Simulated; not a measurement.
Harmonic frequencies (cm⁻¹) at PBE0-D4/def2-TZVP from the program: 68, 191, 264, 320, 578, 697, 781, 787, 895, 930, 1056, 1133, 1203, 1258, 1320, 1412, 1466, 1472, 1493, 1786, 3064, 3129, 3161, 3254.

(1) Which molecule is it?
A. `C1=[CH][AlH][CH2]O1`
B. `c1cncnc1`
C. `c1ccnnc1`
D. `CC1=C=NC=N1`

Results:

(1) D.

Wall-clock times of runs on species here: PBE0-D4/def2-TZVP vibrational analysis (4 runs), 97 s to 3.7 min each. They ran on 2 to 4 threads of various AMD EPYC, Arm Neoverse and Intel Xeon processors. Shared hosts; development build.
